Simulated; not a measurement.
Basis sets compared for HfCp2MeH (C₁₁H₁₄Hf). Total charge 0; singlet. Geometry PBE-D4/def2-SVP. The program on 2 threads of AMD EPYC 7R13 on a shared host and a share (18 GiB) of an NVIDIA H100 80GB HBM3; times are rough, and most runs start from earlier orbitals.

```xyz
26

Hf   -0.030    0.093   -0.375
C    -2.461    0.501    0.200
C    -1.941    1.764   -0.202
C    -0.970    2.169    0.765
C    -0.896    1.160    1.765
C    -1.803    0.117    1.409
H    -3.230   -0.078   -0.323
H    -2.230    2.329   -1.096
H    -0.378    3.091    0.730
H    -0.250    1.177    2.651
H    -1.986   -0.804    1.977
C     2.215   -0.944   -1.050
C     1.718   -1.706    0.043
C     1.672   -0.855    1.188
C     2.163    0.432    0.797
C     2.499    0.374   -0.587
H     2.334   -1.300   -2.081
H     1.406   -2.757    0.007
H     1.356   -1.150    2.197
H     2.275    1.307    1.448
H     2.900    1.196   -1.191
C    -1.010   -1.625   -1.465
H    -0.306   -2.154   -2.143
H    -1.842   -1.228   -2.091
H    -1.459   -2.395   -0.797
H     0.252    1.286   -1.777
```

In the def2 sets Hf takes a core potential; there is no spin–orbit coupling. Single mean-field runs in def2-TZVP are fitted with def2-universal-jkfit.

Binding counts from free atoms (Hf triplet, C triplet, H doublet) in the same basis, without a counterpoise term.

```tsv
level	functions	energy (Eh)	HOMO (eV)	LUMO (eV)	binding per atom (eV)	wall time
PBE-D4/def2-SVP	256	-474.8189	-5.66	-2.03	4.93	3 s
PBE0-D4/def2-SVP	256	-474.8444	-6.91	-1.16	4.85	2.4 s
```

(1) Estimate the rows for PBE-D4/def2-TZVP (with forces), PBE0-D4/def2-TZVP (with forces).

Results:

(1) 
```json
{"level": "PBE-D4/def2-TZVP (with forces)", "functions": "465", "energy (Eh)": "-475.2843", "HOMO (eV)": "-5.70", "LUMO (eV)": "-2.04", "binding per atom (eV)": "4.88", "wall time": "2.8 s"}
{"level": "PBE0-D4/def2-TZVP (with forces)", "functions": "465", "energy (Eh)": "-475.3063", "HOMO (eV)": "-6.90", "LUMO (eV)": "-1.12", "binding per atom (eV)": "4.80", "wall time": "3.9 s"}
```
